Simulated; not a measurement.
Consider the redistribution: `CN(C)BN` + `BC(F)F` → `NBC(F)F` + `BN(C)C`.

Gas-phase electronic energies from the program, PBE0-D4/def2-TZVP geometries. CCSD(T)/CBS is the MP2 limit (def2-TZVPP, def2-QZVPP) plus CCSD(T) − MP2 in def2-TZVPP, frozen cores. Functionals use def2-TZVPP. Each species was taken in one conformer, which may not be the lowest.

`CN(C)BN`:

```xyz
14

C     1.028    0.954   -0.144
N     0.181   -0.207   -0.145
C     0.791   -1.355   -0.762
B    -1.120   -0.255    0.399
N    -1.765    0.836    1.020
H     0.532    1.807    0.318
H     1.959    0.770    0.409
H     1.307    1.245   -1.166
H     0.105   -2.200   -0.735
H     1.053   -1.155   -1.810
H     1.716   -1.644   -0.245
H    -1.719   -1.293    0.329
H    -1.374    1.752    1.145
H    -2.693    0.745    1.389
```

`BC(F)F`:

```xyz
7

B    -0.302    0.581   -0.678
C     0.202   -0.395    0.453
F     1.519   -0.242    0.773
F    -0.505   -0.307    1.617
H    -1.458    0.865   -0.722
H     0.464    0.929   -1.521
H     0.079   -1.430    0.078
```

`NBC(F)F`:

Z-matrix (Å, degrees):
```
C
B 1 1.595
F 1 1.369 2 110.3
F 1 1.375 2 111.7 3 -118.6
H 1 1.098 2 114.4 3 120.5
N 2 1.377 1 118.4 3 122.3
H 2 1.194 1 120.0 3 -58.4
H 6 1.005 2 123.8 1 -179.7
H 6 1.008 2 121.8 1 -1.3
```

`BN(C)C`:

```xyz
12

B     0.868    1.030   -0.825
N     0.107    0.127   -0.102
C    -0.943   -0.676   -0.685
C     0.282   -0.108    1.313
H     1.719    1.655   -0.260
H     0.654    1.161   -1.996
H    -0.732   -1.745   -0.560
H    -1.029   -0.457   -1.748
H    -1.906   -0.470   -0.203
H     0.535   -1.157    1.506
H     1.083    0.523    1.696
H    -0.639    0.117    1.863
```

Q: Is it downhill or uphill in electronic energy at CCSD(T)/CBS, and by how much? (Estimate.)

A: Computed: Downhill: ΔE = -20.2 kcal/mol.

Q: What do these levels give: BLYP-D4, B97M-V, r2SCANh-D4, r2SCAN0-D4, CAM-B3LYP-D4, PBE-QIDH, CAM-B3LYP, LC-ωPBE, HF/def2-SVP, HF/def2-TZVPP, SCS-MP2/def2-TZVPP, HF/def2-QZVPP? (Estimate.)

A: The calculation gave: BLYP-D4 -21.0, B97M-V -19.6, r2SCANh-D4 -20.0, r2SCAN0-D4 -19.5, CAM-B3LYP-D4 -20.1, PBE-QIDH -19.6, CAM-B3LYP -20.2, LC-ωPBE -19.7, HF/def2-SVP -17.5, HF/def2-TZVPP -16.4, SCS-MP2/def2-TZVPP -20.0, HF/def2-QZVPP -16.3 kcal/mol.

Largest T1 diagnostic among the species: 0.013.

Leaving LDA and LC-ωPBE aside and taking each functional with its dispersion term where it has one, the values, not all of them listed here, spread over 2.5 kcal/mol, from PBE-D4 to BHLYP-D4. LDA lies −0.9 kcal/mol from PBE without D4. From PBE to PBE0 (25 % exact exchange), in def2-TZVPP and without D4, ΔE moves by +1.3 kcal/mol.

Wall-clock times of runs on species here (7 to 14 atoms): BLYP-D4/def2-TZVPP single point (4 runs), 1.9 to 4.9 s each; PBE0-D4/def2-TZVPP single point (4 runs), 2 to 6 s each; B3LYP-D4/def2-TZVPP single point (4 runs), 2.6 to 9.5 s each; r2SCANh-D4/def2-TZVPP single point (4 runs), 3.7 to 11 s each; MP2/def2-QZVPP single point (4 runs), 13 to 55 s each; CCSD(T)/def2-TZVPP single point (4 runs), 42 s to 3.8 min each. They ran on 2 to 4 threads of Arm Neoverse V1 (where recorded). Some hosts were shared, and the program was a development build.
